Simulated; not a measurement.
Results of a calculation; reference values are marked as such.
A nucleus of charge 107.6 with 106 electrons, configuration [Rn] 5f14 6d4 7s2. Level of theory: Dirac Kohn-Sham, PBE, spin-unpolarised, spherical densities, point nucleus; open shells are shared between the two j in proportion to 2j + 1 (a radial shooting solver on a logarithmic mesh with Libxc functionals).

Normalised radial functions P(r) = r R(r) (large component), r in bohr:

```
   r/bohr * 6d5/2 (the largest magnitude, 0.793, reaches the edge; | marks zero)
0.0005428                             *
0.0007416                             *
 0.001013                             *
 0.001384                             *
 0.001876                             *
 0.002563                             *
 0.003501                             *
 0.004745                             *
 0.006482                             *
 0.008855                             *
   0.0121                             *
   0.0164                             |*
   0.0224                             |*
   0.0306                             |  *
  0.04181                             |   *
  0.05666                             |     *
   0.0774                             |     *
   0.1057                             |  *
   0.1445                          *  |
   0.1958                     *       |
   0.2675                       *     |
   0.3654                             |   *
   0.4952                             |           *
   0.6766                             |      *
   0.9243                    *        |
    1.263      *                      |
    1.711  *                          |
    2.338        *                    |
    3.194                 *           |
    4.363                         *   |
    5.914                            *|
    8.079                             *
```

6d5/2: eigenvalue -18.705 eV, 3 radial nodes at r = 0.128, 0.328, 0.789 bohr, <r> = 1.98 bohr, 90 % of the charge inside 2.99 bohr.

Timing: the calculation behind this needed 0.31 s of wall time on one thread (processor not recorded).
